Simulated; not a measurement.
A nudged elastic band was laid between two geometries of C₂H₁₀AlFSi₂ (16 atoms, charge 0, multiplicity 1).

Computed with RKS B3LYP-D4/STO-3G.

- movable images: 9
- climbing image: yes
- spring: 5.0 eV/Å²
- optimiser: quadratic models (default)
- start path: IDPP
- force threshold: 0.03 eV/Å
- iteration limit: 27
- end points: relaxed

First end point:

```xyz
16
Properties=species:S:1:pos:R:3
C 1.216 0.973 2.160
Al 1.083 1.463 0.311
Si -0.120 0.107 -1.130
C 0.649 -1.631 -1.195
F -0.121 0.665 -2.701
Si -2.282 -0.195 -0.466
H 0.851 -0.039 2.376
H 0.634 1.662 2.790
H 2.252 1.029 2.523
H 1.742 2.737 -0.143
H 1.691 -1.608 -1.542
H 0.097 -2.299 -1.869
H 0.646 -2.096 -0.200
H -3.056 -1.003 -1.382
H -2.982 1.061 -0.312
H -2.325 -0.850 0.823
```

Last end point:

```xyz
16
Properties=species:S:1:pos:R:3
C 1.547 1.114 1.857
Al 1.107 1.477 0.028
Si -0.313 0.035 -1.099
C 0.455 -1.703 -1.192
F -0.594 0.496 -2.676
Si -2.321 -0.230 -0.049
H 1.217 0.127 2.204
H 1.086 1.856 2.526
H 2.630 1.174 2.035
H 1.675 2.712 -0.616
H 0.628 -2.107 -0.186
H 1.421 -1.698 -1.714
H -0.197 -2.410 -1.721
H -3.238 -1.081 -0.774
H -2.991 1.034 0.162
H -2.134 -0.819 1.259
```

Q: What changes between the two ends?

A: No bond is made or broken. The dihedral Si6–Si3–C4–H12 goes from 58 to 178°. The two ends are copies of one structure, up to a mirror image or an exchange of like atoms.

Q: Give the energies along the band, and the barrier.

A: It converged. The highest image is number 5 of 0 to 10, 4.5 kJ/mol above the ends, which have the same energy within 2 meV. A vibrational analysis at the climbing image gives one clearly imaginary mode, 138i cm⁻¹: a first-order saddle point. Limits of this set-up: minimal basis.

```tsv
image	path coordinate (Å)	energy (kJ/mol)	dihedral Si6–Si3–C4–H12 (°)
0	0.00	0.0	58
1	0.37	0.4	69
2	0.73	1.5	81
3	1.10	2.9	93
4	1.46	4.1	105
5	1.83	4.5	118
6	2.19	4.1	130
7	2.55	2.9	142
8	2.92	1.6	154
9	3.28	0.4	166
10	3.64	0.0	178
```

Q: What is the geometry of the highest image?

A: 
```xyz
16
Properties=species:S:1:pos:R:3
C 1.524 1.129 1.880
Al 1.096 1.486 0.046
Si -0.297 0.023 -1.089
C 0.480 -1.718 -1.184
F -0.561 0.471 -2.674
Si -2.325 -0.227 -0.075
H 1.201 0.137 2.223
H 1.047 1.865 2.544
H 2.604 1.202 2.069
H 1.661 2.723 -0.596
H 1.459 -1.771 -0.690
H 0.630 -2.009 -2.232
H -0.155 -2.485 -0.722
H -3.228 -1.087 -0.806
H -3.001 1.039 0.110
H -2.160 -0.801 1.242
```

Q: What are the harmonic wavenumbers there?

A: 138i, 8, 22, 57, 89, 123, 174, 226, 228, 261, 434, 466, 559, 598, 621, 700, 767, 801, 811, 860, 925, 954, 972, 1060, 1139, 1145, 1501, 1521, 1710, 1715, 1717, 1721, 2481, 2631, 2683, 2686, 3279, 3298, 3435, 3455, 3463, 3470 cm⁻¹.

Run time: 5.3 min on 1 thread of Arm Neoverse N1, with other jobs on the host, peak memory 0.14 GiB.
